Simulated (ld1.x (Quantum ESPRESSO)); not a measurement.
# BLYP ultrasoft dataset for Si, scalar-relativistic all-electron reference.

Si (Z = 14), ultrasoft, made with ld1.x (Quantum ESPRESSO) 7.5 (BLYP, scalar-relativistic). Core [Ne], reference 3s2 3p2. Waves: 3s (bound): rcut 1.95, rcutus 2.10 bohr; 3s channel at 2.55 Ry: rcut 1.95, rcutus 2.10 bohr; 3p (bound): rcut 1.70, rcutus 2.25 bohr; 3p channel at 3.4 Ry: rcut 1.70, rcutus 2.25 bohr; 3d channel at 0.25 Ry: rcut 1.50, rcutus 1.95 bohr; 3d channel at 2.5 Ry: rcut 1.50, rcutus 1.95 bohr. Local part: all-electron potential smoothed inside 2.25 bohr (lloc = -1). Core correction: none. Augmentation charge: built from norm-conserving waves at rcut, not smoothed further.

All-electron outer shells of the reference configuration (BLYP, scalar-relativistic, ld1.x):

```json
{"shell": "2s", "level (eV)": "-139.30", "outermost node (bohr)": "0.15", "outermost maximum (bohr)": "0.45"}
{"shell": "2p", "level (eV)": "-95.56", "outermost node (bohr)": "–", "outermost maximum (bohr)": "0.39"}
{"shell": "3s", "level (eV)": "-10.68", "outermost node (bohr)": "0.72", "outermost maximum (bohr)": "1.77"}
{"shell": "3p", "level (eV)": "-3.93", "outermost node (bohr)": "0.72", "outermost maximum (bohr)": "2.14"}
```

(1) Does the generator finish with these settings?

## Answers

(1) No. ld1.x (Quantum ESPRESSO) 7.5 stopped with "chargeps: negative rho": the spherical valence density built from the smooth waves and the augmentation charge turned negative at some radius.

Time and hardware: the calculation behind this lasted 0.6 s of wall time on one thread (processor not recorded).
